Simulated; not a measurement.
`[O]=[Mo](=[O])([F])[Cl]` + CH₃OH → `C[O][Mo](=[O])(=[O])[F]` + HCl at 500 K and 1 bar (ligand exchange at a Mo–Cl bond).

Program: an electronic-structure code. Geometries: PBE0-D4/def2-TZVP. ΔE: electronic, gas phase. CCSD(T)/CBS adds triple-zeta CCSD(T) − MP2 to the extrapolated MP2 energy (def2 sets, frozen cores). This one scheme is used for every species. def2 core potentials past Kr. For Mo outer-core shells are correlated without core-valence functions, which leaves a few kJ/mol of doubt a bond. Each species was taken in one conformer, which may not be the lowest.

| species | CCSD(T)/CBS energy (Eh) | H − E (kJ/mol) | S (J/(mol·K)) |
| --- | --- | --- | --- |
| `[O]=[Mo](=[O])([F])[Cl]` | -778.22574 | 62.7 | 377.7 |
| CH₃OH | -115.61712 | 157.0 | 265.4 |
| `C[O][Mo](=[O])(=[O])[F]` | -433.45599 | 181.1 | 439.1 |
| HCl | -460.38127 | 32.5 | 201.9 |

H − E and S are ideal-gas, rigid-rotor, harmonic terms from PBE0-D4/def2-TZVP, for one conformer and one mirror image of each species. 1 Eh = 2625.50 kJ/mol, R = 8.31446 J/(mol·K).

Question: By hand: ΔE, ΔH, ΔS and ΔG.

Answer: ΔE = (-433.45599) + (-460.38127) − (-778.22574) − (-115.61712) = 0.00560 Eh = 14.7 kJ/mol. Δ(H − E) = 181.1 + 32.5 − 62.7 − 157.0 = -6.1, so ΔH = 8.6 kJ/mol. ΔS = 439.1 + 201.9 − 377.7 − 265.4 = -2.1 J/(mol·K). ΔG = 8.6 − 500 × (-2.1)/1000 = 9.7 kJ/mol.

Question: By hand: the equilibrium constant, and the temperature at which ΔG would vanish if ΔH and ΔS stayed fixed.

Answer: log₁₀ K = −ΔG/(RT ln 10) = -1.0. ΔH and −TΔS have one sign here, so there is no such temperature.

The number of gas molecules stays the same, so ΔS is small and ΔH decides. A doubt of 5 kJ/mol in ΔE shifts log₁₀ K by 0.5 here. Other conformers and mirror images would add mixing entropy, several J/(mol·K) or more a flexible species. Modes under 60 cm⁻¹, often nearly free rotors, make the harmonic entropy too high. These are equilibria of isolated gas molecules and say nothing of rates. Largest T1 diagnostic: 0.024 (customary marks: 0.02 for closed shells, 0.045 for open ones).

ΔS is within the doubt of such terms, so its sign, and with it that verdict, could turn.

Wall times of runs on species here (2 to 9 atoms): PBE0-D4/def2-TZVP relaxation (4 runs), 0.65 to 48 s each; PBE0-D4/def2-TZVP vibrational analysis (4 runs), 1.5 s to 2.7 min each. They ran on 2 to 4 threads of Arm Neoverse V1 (where recorded). Some hosts were shared, so the times are rough. The program was a development build.
